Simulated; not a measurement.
Dimer: H2O (SMILES O) (first 3 atoms) with C3H6O (SMILES CC(C)=O); geometry from B3LYP-D3(BJ)/def2-TZVP, rigid monomers moved along the line of their centres of mass till H2···O7 is 2.17 Å.
(charge 0, multiplicity 1):
```xyz
13

O     -0.717     0.585     0.451
H     -0.625    -0.067     1.168
H     -0.588     0.095    -0.366
C      0.391     1.215     3.812
C      0.230    -0.274     3.980
C      0.588    -0.851     5.327
O     -0.174    -0.987     3.083
H      1.336     1.552     4.242
H      0.323     1.498     2.764
H     -0.407     1.716     4.368
H      0.284    -1.894     5.385
H      1.669    -0.780     5.473
H      0.122    -0.275     6.129
```

Interaction energies are E(AB) − E(A) − E(B) at the monomers' geometry in the complex; basis-set methods are counterpoise corrected.

Correlated levels freeze the cores.

Codes used: unnamed code (Gaussian basis) for Hartree–Fock, density functionals and correlated methods.

Q: Predict the interaction energy from wB97X-V/def2-TZVPPD.

A: -272 meV

Q: What interaction energy does CCSD/aug-cc-pVDZ give?

A: -235 meV

Q: What interaction energy does CCSD(T)/aug-cc-pVDZ give?

A: -244 meV

The program is a quantum-chemistry and plane-wave code.
